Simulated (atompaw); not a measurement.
**germanium (Ge): PAW (atompaw) pseudisation with PBE, scalar-relativistic reference atom.**

Ge (Z = 32), PAW, made with atompaw 4.2.0.5 (PBE, scalar-relativistic). Core [Ar], reference 3d10 4s2 4p2. Waves: 4s (bound): rc 1.85 bohr; 4s channel at 2.4 Ry: rc 2.45 bohr; 4p (bound): rc 2.45 bohr; 4p channel at 1 Ry: rc 2.45 bohr; 3d (bound): rc 1.40 bohr; 3d channel at -1.6 Ry: rc 1.40 bohr. Local part: bessel scheme, radius 1.90 bohr. Core correction: smooth core density matched at 1.30 bohr. Augmentation charge: sinc compensation charge, radius 1.85 bohr; PAW radius 2.45 bohr; waves and projectors: custom polynom vanderbiltortho.

What the tests gave:

- Cutoffs needed: 80 Ry and 140 Ry (the cutoffs (Ry, on a coarse ladder) from which the occupation-weighted sum of valence levels, in a spherical-Bessel basis at the reference potential, stays within 10 and 1 mRy of its value at 400 Ry)
- Ghost test: no extra level below or beside the all-electron valence levels (s, p, d, f tested) (spherical-Bessel basis up to 400 Ry, 20 bohr box)
- Lowest eigenvalue of the overlap operator: 0.09 (s channel)
- Overlap eigenvalues printed by atompaw (projector basis): 0.0512, 0.0661, 4.17, 6.79, 118, 566
- Share of each valence orbital outside the PAW sphere: 4s 28 %, 4p 57 %, 3d 0 %

Generation and tests took about 7.9 s on one core of a shared server CPU.
